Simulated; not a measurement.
Two isomers of C3H9BO: A = `BOCCC`, B = `CCB(C)O`.

Program: an electronic-structure code. Geometries: PBE0-D4/def2-TZVP. ΔE: electronic, gas phase. CBS: MP2 limit from def2 TZ/QZ plus the TZ coupled-cluster correction, frozen cores. DFT in def2-TZVPP. B3LYP here is the variant with VWN-RPA as its local correlation; programs differ in this. One conformer a species, not always the lowest.

(1) Which isomer does CCSD(T)/CBS put lower? Give the gap. (Estimate.)

(2) Give E(B) − E(A) in kJ/mol with MP2/def2-TZVPP, B3LYP, B2PLYP, HF/def2-TZVPP, ωB97M-V, r2SCAN-D4, CCSD/def2-TZVPP. (Best estimate.)

Largest T1 diagnostic: 0.012.

Results:

(1) The program gave: B, by 127.7 kJ/mol.

(2) Computed: MP2/def2-TZVPP -130.7, B3LYP -121.5, B2PLYP -123.5, HF/def2-TZVPP -110.0, ωB97M-V -129.6, r2SCAN-D4 -134.2, CCSD/def2-TZVPP -124.8. None reverses the order clearly.

In def2-TZVPP, CCSD(T) changes the Hartree–Fock value by −15.2 kJ/mol (the triples alone add −0.5 kJ/mol) and MP2 changes it by −20.6 kJ/mol.

Wall times of runs on species here (14 atoms): PBE0-D4/def2-TZVPP single point (2 runs), 2.4 to 3 s each; CCSD(T)/def2-TZVPP single point (2 runs), 3.1 to 4.1 min each. They ran on 4 threads of Arm Neoverse V2. The hosts were shared, and the program was a development build.
